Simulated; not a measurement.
All-electron atom: Rn56+ in [Ar] 3d10 4s2 (the NIST ground configuration). Calculated with a radial shooting solver on a logarithmic mesh with Libxc functionals: non-relativistic Kohn-Sham, PBE, spin-polarised, spherical densities, point nucleus; relativity is left out, which matters for an element this heavy.

Normalised radial functions P(r) = r R(r), r in bohr:

r	3p	4s	4p
0.001063	0.0072	0.1505	0.0043
0.00134	0.0113	0.1851	0.0068
0.001703	0.0179	0.2278	0.0109
0.002165	0.0284	0.2778	0.0172
0.002753	0.0447	0.3346	0.0271
0.0035	0.0699	0.3966	0.0424
0.004449	0.1084	0.4602	0.0658
0.00561	0.1639	0.5169	0.0994
0.007132	0.2478	0.5604	0.1503
0.009067	0.3677	0.5730	0.2228
0.01153	0.5327	0.5345	0.3224
0.01465	0.7482	0.4223	0.4518
0.01863	1.0084	0.2179	0.6065
0.02368	1.2864	-0.0802	0.7682
0.02986	1.5147	-0.4263	0.8933
0.03796	1.6090	-0.7601	0.9248
0.04826	1.4265	-0.9281	0.7721
0.06135	0.8495	-0.7698	0.3668
0.07799	-0.1321	-0.2079	-0.2711
0.09915	-1.3249	0.6113	-0.9532
0.125	-2.3006	1.2390	-1.3105
0.159	-2.7023	1.1814	-0.9967
0.2021	-2.3280	0.1891	0.0700
0.2569	-1.4686	-1.2241	1.3698
0.3266	-0.6495	-2.0584	2.0565
0.4151	-0.1870	-1.7856	1.7346
0.5236	-0.0338	-0.9470	0.9217
0.6656	-0.0030	-0.2839	0.2823
0.8461	-0.0001	-0.0440	0.0455
1.076	0.0000	-0.0031	0.0033

3p: eigenvalue -6371.5 eV, 1 radial node at r = 0.0758 bohr, <r> = 0.171 bohr, 90 % of the charge inside 0.253 bohr. 4s: eigenvalue -3369.5 eV, 3 radial nodes at r = 0.0223, 0.0832, 0.209 bohr, <r> = 0.345 bohr, 90 % of the charge inside 0.485 bohr. 4p (empty): eigenvalue -3264.9 eV, 2 radial nodes at r = 0.0710, 0.200 bohr, <r> = 0.340 bohr, 90 % of the charge inside 0.482 bohr.

The calculation behind this took 0.13 s of wall time on one thread (processor not recorded).
